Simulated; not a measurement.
C₁₀HCo₃O₉⁻ (relaxed from a model of Co3(CO)9(mu3-CH), whose bonding it doesn't keep). The state is a doublet with charge -1. Geometry PBE-D4/def2-SVP; atoms count from 1.

```xyz
23

C     0.062   -0.083   -1.209
H     0.119   -0.160   -2.311
Co   -1.302    0.673   -0.099
C    -2.293    1.133   -1.460
O    -2.957    1.442   -2.369
C    -2.189    1.194    1.357
O    -2.785    1.542    2.296
C    -1.872   -1.181    0.153
O    -2.873   -1.811    0.252
Co    0.063   -1.463    0.119
C     1.952   -1.001    0.335
O     2.993   -1.535    0.529
C     0.179   -2.742   -1.063
O     0.257   -3.600   -1.851
C     0.025   -2.260    1.712
O     0.002   -2.799    2.746
Co    1.237    0.792    0.023
C     2.306    1.351   -1.237
O     3.024    1.725   -2.079
C    -0.105    2.216    0.013
O    -0.162    3.401    0.038
C     1.925    1.386    1.557
O     2.391    1.782    2.549
```

Single mean-field runs in def2-TZVP are fitted with def2-universal-jkfit.

Estimate the Mulliken populations from the PBE0/def2-TZVP orbitals of the program.


```json
{"atom": "C1", "charge (e)": "0.33", "spin (α − β)": "0.00", "d electrons": "–"}
{"atom": "H2", "charge (e)": "0.10", "spin (α − β)": "0.00", "d electrons": "–"}
{"atom": "Co3", "charge (e)": "-0.03", "spin (α − β)": "0.02", "d electrons": "7.76"}
{"atom": "C4", "charge (e)": "-0.05", "spin (α − β)": "0.01", "d electrons": "–"}
{"atom": "O5", "charge (e)": "-0.14", "spin (α − β)": "0.01", "d electrons": "–"}
{"atom": "C6", "charge (e)": "0.00", "spin (α − β)": "0.03", "d electrons": "–"}
{"atom": "O7", "charge (e)": "-0.13", "spin (α − β)": "0.01", "d electrons": "–"}
{"atom": "C8", "charge (e)": "0.08", "spin (α − β)": "0.14", "d electrons": "–"}
{"atom": "O9", "charge (e)": "-0.21", "spin (α − β)": "0.10", "d electrons": "–"}
{"atom": "Co10", "charge (e)": "-0.02", "spin (α − β)": "0.02", "d electrons": "7.76"}
{"atom": "C11", "charge (e)": "0.08", "spin (α − β)": "0.14", "d electrons": "–"}
{"atom": "O12", "charge (e)": "-0.21", "spin (α − β)": "0.10", "d electrons": "–"}
{"atom": "C13", "charge (e)": "-0.05", "spin (α − β)": "0.01", "d electrons": "–"}
{"atom": "O14", "charge (e)": "-0.14", "spin (α − β)": "0.01", "d electrons": "–"}
{"atom": "C15", "charge (e)": "0.00", "spin (α − β)": "0.03", "d electrons": "–"}
{"atom": "O16", "charge (e)": "-0.13", "spin (α − β)": "0.01", "d electrons": "–"}
{"atom": "Co17", "charge (e)": "-0.03", "spin (α − β)": "0.02", "d electrons": "7.76"}
{"atom": "C18", "charge (e)": "-0.05", "spin (α − β)": "0.01", "d electrons": "–"}
{"atom": "O19", "charge (e)": "-0.14", "spin (α − β)": "0.01", "d electrons": "–"}
{"atom": "C20", "charge (e)": "0.08", "spin (α − β)": "0.14", "d electrons": "–"}
{"atom": "O21", "charge (e)": "-0.21", "spin (α − β)": "0.10", "d electrons": "–"}
{"atom": "C22", "charge (e)": "0.00", "spin (α − β)": "0.03", "d electrons": "–"}
{"atom": "O23", "charge (e)": "-0.13", "spin (α − β)": "0.01", "d electrons": "–"}
```
Mulliken values depend strongly on the basis.

Where does the spin sit?

Summed by element: C 0.54, H 0.00, Co 0.07, O 0.39, of 1 unpaired in all. Largest on single atoms: C8 0.14, C11 0.14, C20 0.14.

And the Mayer bond orders between heavy atoms (over 0.3)?

C1–Co3 0.74 (1.91 Å); C1–Co10 0.74 (1.91 Å); C1–Co17 0.74 (1.91 Å); Co3–C4 0.94 (1.74 Å); Co3–C6 0.85 (1.78 Å); Co3–C8 0.68 (1.96 Å); Co3–C20 0.68 (1.96 Å); C8–Co10 0.68 (1.96 Å); Co10–C11 0.68 (1.96 Å); Co10–C13 0.94 (1.74 Å); Co10–C15 0.85 (1.78 Å); C11–Co17 0.68 (1.96 Å); Co17–C18 0.94 (1.74 Å); Co17–C20 0.68 (1.96 Å); Co17–C22 0.85 (1.78 Å); C4–O5 2.23 (1.17 Å); C6–O7 2.24 (1.17 Å); C8–O9 2.10 (1.19 Å); C11–O12 2.10 (1.19 Å); C13–O14 2.23 (1.17 Å); C15–O16 2.24 (1.17 Å); C18–O19 2.23 (1.17 Å); C20–O21 2.10 (1.19 Å); C22–O23 2.24 (1.17 Å).
